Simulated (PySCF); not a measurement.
C4H8O3Si.
Atom-mapped SMILES: `[O:1]=[C:2]1[CH2:3][O:4][C@H:5]([CH2:6][OH:7])[SiH2:8]1`

Probes without a nucleus sit at each ring's centroid and 1 Å off its mean plane on both sides; NICS is minus the shielding there, NICSzz its component along the normal. Level: GIAO PBE0/pcSseg-1 (PySCF, non-relativistic, gas phase) on the GFN2-xTB geometry, one conformer.

Ring bond lengths (Å), with Mayer bond orders in brackets: C2–C3 1.521 (0.92), C3–O4 1.399 (0.93), O4–C5 1.438 (0.84), C5–Si8 1.916 (0.86), Si8–C2 1.931 (0.82).

**Question.** Give the NICS values of each ring in ppm.

**Answer.** 
```tsv
ring	type	NICS(0)	NICS(1), two faces	NICS(1)zz, two faces	rms pucker (Å)	centre to ring atoms, mean (Å)
C2–C3–O4–C5–Si8	5-membered ring with O and Si; formal bonds all single	1.5	-1.5 / -1.6	-2.3 / -2.1	0.18	1.36
```

**Question.** What can be read from them?

**Answer.** 
- C2–C3–O4–C5–Si8: mean NICS(1)zz -2.2 ppm, near zero. C3, C5, Si8 have four or more neighbours, so the value isn't read as a sign of a π ring current.

**Question.** At the second NICS(1) probe listed for ring C2–C3–O4–C5–Si8, 1 Å off the ring, what do the in-plane components average?

**Answer.** The isotropic value is a third of the trace: (3 × -1.6 − (-2.1))/2 = -1.4 ppm.

**Question.** How shielded are the nuclei of the rings and their hydrogens (means over atoms taken as equivalent)?

**Answer.** 
| atoms | environment | σ isotropic (ppm) | principal values of the symmetric part, first atom (ppm) |
| --- | --- | --- | --- |
| C2 | carbonyl carbon | -67.2 | -157.5, -101.9, 57.7 |
| C3 | sp3 carbon bound to oxygen | 102.2 | 87.0, 97.5, 122.2 |
| O4 | cyclic ether oxygen | 293.2 | 233.3, 318.6, 327.8 |
| C5 | sp3 carbon bound to oxygen | 105.2 | 75.0, 96.6, 144.0 |
| Si8 | SiH2 silicon | 433.3 | 383.6, 433.8, 482.7 |
| H on C3 | methylene hydrogen | 27.52 | 23.5, 26.4, 32.7 |
| H on C3 | methylene hydrogen | 27.96 | 23.8, 26.4, 33.6 |
| H on C5 | methine hydrogen | 27.35 | 24.5, 25.6, 31.9 |
| H on Si8 | Si–H hydrogen | 27.98 | 24.6, 26.1, 33.2 |
| H on Si8 | Si–H hydrogen | 27.94 | 24.6, 25.5, 33.7 |

The PBE0/pcSseg-1 NMR shielding run behind this (16 atoms in its input) needed 29 s of wall time on one thread of Arm Neoverse V2, with a peak memory of 0.82 GiB. The host was shared with other jobs, which can slow a run.
